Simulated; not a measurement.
The numbers below are computed, except where a source is named.
Species: Lr3+. Configuration: [Rn] 5f14.

Code: a radial shooting solver on a logarithmic mesh with Libxc functionals. Model: scalar-relativistic Kohn-Sham, PBE, spin-polarised, spherical densities, finite nucleus; Fermi nuclear charge, rms radius 5.95 fm (estimated from 0.836 A^(1/3) + 0.57 fm).

Energy parts (eV):
total: -1020168.24
kinetic: 1268119.97
electron-nucleus: -2643145.69
Hartree: 370677.18
exchange-correlation: -15819.70

Orbitals (lengths in bohr, moments of r in powers of bohr; <r^-3> diverges for s and p1/2; r(90%) holds 90 % of the orbital's charge):
\begin{tabular}{lrrrrrr}
orbital & occ. & eigenvalue (eV) & <r> & <r^-3> & r(90%) & <1/r> \\ \hline
1s & 2 & -153773.7 & 0.01143 & - & 0.0215 & 153.0 \\
2s & 2 & -30109.59 & 0.04790 & - & 0.0753 & 36.15 \\
2p & 6 & -23855.85 & 0.04633 & 78120 & 0.0761 & 27.99 \\
3s & 2 & -7884.948 & 0.1241 & - & 0.183 & 13.14 \\
3p & 6 & -6191.647 & 0.1312 & 19830 & 0.196 & 10.90 \\
3d & 10 & -4973.328 & 0.1201 & 1956 & 0.186 & 9.952 \\
4s & 2 & -2153.844 & 0.2658 & - & 0.380 & 5.761 \\
4p & 6 & -1603.514 & 0.2917 & 5529 & 0.420 & 4.888 \\
4d & 10 & -1139.104 & 0.3012 & 507.7 & 0.444 & 4.402 \\
4f & 14 & -678.6395 & 0.2897 & 117.9 & 0.443 & 4.060 \\
5s & 2 & -523.2931 & 0.5354 & - & 0.754 & 2.685 \\
5p & 6 & -345.2360 & 0.6104 & 1463 & 0.866 & 2.259 \\
5d & 10 & -183.9323 & 0.7020 & 113.7 & 1.02 & 1.903 \\
5f & 14 & -37.5789 & 0.9817 & 14.82 & 1.55 & 1.352 \\
6s & 2 & -96.5144 & 1.171 & - & 1.66 & 1.138 \\
6p & 6 & -55.3891 & 1.485 & 222.2 & 2.14 & 0.8692 \\
\end{tabular}

The highest occupied level is 5f at -37.579 eV. For comparison, the ionisation energy in NIST's Atomic Spectra Database is 43.6 eV (semi-empirical). In exact Kohn-Sham theory the highest level is minus the ionisation energy, but local and semilocal functionals leave it too shallow, through self-interaction and a potential that decays too fast; potentials with the right tail come closer.

Beside tabulated values, note that scalar-relativistic runs lack spin-orbit coupling.

Time and hardware: the calculation behind this needed 0.52 s of wall time on one thread (processor not recorded).
